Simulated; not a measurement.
Ideal-gas functions of C2H3AlF2O (`F[CH]1O[CH2][Al]1[F]`) at 800 K and 1 bar, from a frequency run at PBE0-D4/def2-TZVP.

Molar mass 108.02 g/mol, point group C1 (symmetry number 1), electronic degeneracy 1, moments of inertia 102.444, 240.4, 309.208 u Å². Harmonic wavenumbers (cm⁻¹, unscaled): 71, 150, 180, 267, 371, 521, 639, 656, 749, 865, 930, 986, 1028, 1179, 1214, 1240, 1356, 1470, 3068, 3116, 3132.

Use S(trans) = R[1.5 ln M + 2.5 ln T − 1.1517]; rotational temperatures θ = 24.2544 K / I; S(rot) = R[ln(√π/σ · √(T³/θAθBθC)) + 1.5]; for each mode x = 1.438777 ν̃/T, S = R[x/(eˣ − 1) − ln(1 − e⁻ˣ)] and H = RT x/(eˣ − 1); 1 cm⁻¹ = 0.0119627 kJ/mol; R = 8.31446 J/(mol·K).

Q: By hand: the entropy, in J/(mol·K).

A: Translation 187.8. Rotation: θ = 0.2368, 0.1009, 0.0784 K, giving 126.7. Vibration, mode by mode: 25.43, 19.23, 17.73, 14.49, 11.83, 9.15, 7.60, 7.41, 6.44, 5.43, 4.94, 4.56, 4.30, 3.47, 3.30, 3.18, 2.70, 2.30, 0.22, 0.20, 0.20, in all 154.1. Electronic 0.0. Sum 468.6 J/(mol·K).

Q: By hand: H − E and G − E in kJ/mol, counted from the electronic energy.

A: Zero-point energy ½ × 23188 × 0.0119627 = 138.7; thermal vibration 60.6; translation, rotation and pV give 4 RT = 26.6. H − E = 225.9 kJ/mol, and G − E = 225.9 − 800 × 468.6/1000 = -149.0 kJ/mol.

Vibration gives 33 % of the entropy, 25.4 J/(mol·K) of it from the mode under 150 cm⁻¹: soft modes count most, and the harmonic formula is weakest for them. The sum counts one conformer and one mirror image; others add a mixing term.

Wall times of runs on this molecule (9 atoms): PBE0-D4/def2-TZVP relaxation, 40 s; PBE0-D4/def2-TZVP vibrational analysis, 2 min. They ran on 4 threads of Arm Neoverse V2 (where recorded). Some hosts were shared with other jobs. The program was a development build.
